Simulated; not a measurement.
All-electron atom: At IV in [Hg] 6p2 (the NIST ground configuration).

All-electron calculation, Dirac Kohn-Sham, relativistic LDA (MacDonald-Vosko exchange, VWN5 correlation), spin-unpolarised, spherical densities, finite nucleus; open shells fill j = l - 1/2 first; Fermi nuclear charge, rms radius 5.5391 fm. Program: a radial shooting solver on a logarithmic mesh with Libxc functionals.

Energy parts (Ry):
total: -45710.3314
kinetic: 53655.4305
electron-nucleus: -115972.5710
Hartree: 17309.7567
exchange-correlation: -702.9476

Orbitals (lengths in bohr, moments of r in powers of bohr; r(90%) holds 90 % of the orbital's charge):
| orbital | occ. | eigenvalue (Ry) | <r^2> | r(90%) |
|---|---|---|---|---|
| 1s1/2 | 2 | -6981.361 | 0.0003285 | 0.0282 |
| 2s1/2 | 2 | -1267.745 | 0.004897 | 0.100 |
| 2p1/2 | 2 | -1220.659 | 0.003423 | 0.0875 |
| 2p3/2 | 4 | -1032.355 | 0.004596 | 0.0998 |
| 3s1/2 | 2 | -311.1041 | 0.03165 | 0.245 |
| 3p1/2 | 2 | -289.5012 | 0.02862 | 0.236 |
| 3p3/2 | 4 | -247.0028 | 0.03487 | 0.259 |
| 3d3/2 | 4 | -211.4367 | 0.02641 | 0.233 |
| 3d5/2 | 6 | -202.4420 | 0.02810 | 0.240 |
| 4s1/2 | 2 | -74.85223 | 0.1501 | 0.523 |
| 4p1/2 | 2 | -65.32173 | 0.1512 | 0.529 |
| 4p3/2 | 4 | -54.68273 | 0.1812 | 0.578 |
| 4d3/2 | 4 | -39.11231 | 0.1853 | 0.596 |
| 4d5/2 | 6 | -37.11651 | 0.1954 | 0.612 |
| 4f5/2 | 6 | -16.72737 | 0.2044 | 0.653 |
| 4f7/2 | 8 | -16.25027 | 0.2101 | 0.662 |
| 5s1/2 | 2 | -15.74223 | 0.7000 | 1.12 |
| 5p1/2 | 2 | -12.31309 | 0.7854 | 1.20 |
| 5p3/2 | 4 | -10.12321 | 0.9547 | 1.32 |
| 5d3/2 | 4 | -5.21814 | 1.378 | 1.63 |
| 5d5/2 | 6 | -4.92687 | 1.469 | 1.68 |
| 6s1/2 | 2 | -3.43243 | 3.856 | 2.65 |
| 6p1/2 | 2 | -2.57878 | 4.994 | 3.03 |
| 6p3/2 | 0 | -2.27241 | 6.046 | 3.33 |

The highest occupied level is 6p1/2 at -35.086 eV. The electron density at the nucleus is 3.446e+06 e/bohr^3. Summed over all electrons, <r^2> = 45.53 bohr^2, which gives a Langevin (diamagnetic) susceptibility term of -36.1 x 10^-6 cm^3/mol. For comparison, the ionisation energy in NIST's Atomic Spectra Database is 39.650 eV (semi-empirical). In exact Kohn-Sham theory the highest level is minus the ionisation energy, but local and semilocal functionals leave it too shallow, through self-interaction and a potential that decays too fast; potentials with the right tail come closer. The density falls to 0.001 e/bohr^3 at r = 3.65 bohr.

Beside tabulated values, note that spin-unpolarised runs miss the spin-polarisation part of the exchange energy of open shells.

Run time: the calculation behind this needed 0.13 s of wall time on one thread (processor not recorded).
